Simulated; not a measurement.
Input (SVWN5/def2-TZVP):

Input:
```yaml
crystal:
  periodic: [false, false, false]
  atoms:
    - {symbol: Cu, position_ang: [-0.03571283, -0.22167885, 0.14645567]}
    - {symbol: Cl, position_ang: [0.11241081, 1.51136477, -1.00961733]}
    - {symbol: O, position_ang: [-0.16108842, -1.85683623, 1.23845008]}
    - {symbol: H, position_ang: [0.15219239, -1.77130001, 2.14737479]}
    - {symbol: H, position_ang: [0.26120321, -2.63852454, 0.86130475]}
basis:
  gaussian:
    orbitals: def2-TZVP
hamiltonian:
  xc: {name: SVWN5}
relax: {f_tol: 0.003, max_steps: 100}
```

End of the output:

```
948 factors; their error is unknown
mean field: 0.34 GiB planned
mean field -59116.77912054 eV, -2172.5015618879 hartree, gradient 9.7e-6 eV, S^2 0.000000; 0 other end points of the search recorded, 0 dependent functions left out
the calculation of the forces begins
reference -59116.77916179 eV, -2172.5015634038 hartree; 28, 28 occupied and 97, 97 virtual orbitals, 948 factors
relax step   5: F+E_penalty+E_count = -59116.77912054 eV  Δ(F+E_penalty+E_count) = +1.785e-5 eV  max|allowed force component| = 2.326e-2 eV/Å  Δτ_max = 0.0069 Å  (33 SCF iters, rejected (line search))
these checks for a lower state are left out or cut short: starts, cluster_reference, orbital_swaps, neighbouring_geometries, increment
integrals: 0.05 GiB planned
948 factors; their error is unknown
mean field: 0.34 GiB planned
mean field -59116.77917495 eV, -2172.5015638871 hartree, gradient 9.7e-6 eV, S^2 0.000000; 0 other end points of the search recorded, 0 dependent functions left out
the calculation of the forces begins
reference -59116.77921621 eV, -2172.5015654035 hartree; 28, 28 occupied and 97, 97 virtual orbitals, 948 factors
relax step   6: F+E_penalty+E_count = -59116.77917495 eV  Δ(F+E_penalty+E_count) = -3.655e-5 eV  max|allowed force component| = 9.197e-3 eV/Å  Δτ_max = 0.0024 Å  (33 SCF iters, accepted)
these checks for a lower state are left out or cut short: starts, cluster_reference, orbital_swaps, neighbouring_geometries, increment
integrals: 0.05 GiB planned
948 factors; their error is unknown
mean field: 0.34 GiB planned
mean field evaluation 64: about -59116.7792 eV, gradient 5.0e-5 eV
mean field -59116.77919203 eV, -2172.5015645151 hartree, gradient 9.7e-6 eV, S^2 0.000000; 0 other end points of the search recorded, 0 dependent functions left out
the calculation of the forces begins
reference -59116.77923329 eV, -2172.5015660313 hartree; 28, 28 occupied and 97, 97 virtual orbitals, 948 factors
relax step   7: F+E_penalty+E_count = -59116.77919203 eV  Δ(F+E_penalty+E_count) = -1.709e-5 eV  max|allowed force component| = 3.682e-3 eV/Å  Δτ_max = 0.0031 Å  (34 SCF iters, accepted)
these checks for a lower state are left out or cut short: starts, cluster_reference, orbital_swaps, neighbouring_geometries, increment
integrals: 0.05 GiB planned
948 factors; their error is unknown
mean field: 0.34 GiB planned
mean field -59116.77919363 eV, -2172.5015645737 hartree, gradient 9.7e-6 eV, S^2 0.000000; 0 other end points of the search recorded, 0 dependent functions left out
the calculation of the forces begins
reference -59116.77923488 eV, -2172.5015660898 hartree; 28, 28 occupied and 97, 97 virtual orbitals, 948 factors
relax step   8: F+E_penalty+E_count = -59116.77919363 eV  Δ(F+E_penalty+E_count) = -1.593e-6 eV  max|allowed force component| = 3.128e-4 eV/Å  Δτ_max = 0.0005 Å  (34 SCF iters, accepted)
integrals: 0.05 GiB planned
948 factors; their error is unknown
mean field: 0.34 GiB planned
mean field evaluation 96: about -59116.7792 eV, gradient 8.1e-3 eV
mean field -59116.77919363 eV, -2172.5015645737 hartree, gradient 9.7e-6 eV, S^2 0.000000; 1 other end points of the search recorded, 0 dependent functions left out
the calculation of the forces begins
reference -59116.77923488 eV, -2172.5015660898 hartree; 28, 28 occupied and 97, 97 virtual orbitals, 948 factors
Total energy: -59116.77923488 eV, -2172.5015660898 hartree
Atom 0 at    -0.037818    -0.266877     0.176755 Å, force     0.000059     0.000313    -0.000206 eV/Å
Atom 1 at     0.118227     1.409934    -0.940727 Å, force    -0.000026    -0.000141     0.000093 eV/Å
Atom 2 at    -0.188446    -1.825119     1.214743 Å, force    -0.000281     0.000017    -0.000036 eV/Å
Atom 3 at     0.163246    -1.707724     2.118710 Å, force     0.000140    -0.000217    -0.000107 eV/Å
Atom 4 at     0.273796    -2.587189     0.814487 Å, force     0.000109     0.000028     0.000255 eV/Å
Dipole moment:     0.186827    -1.330675     0.913138 e Å
```
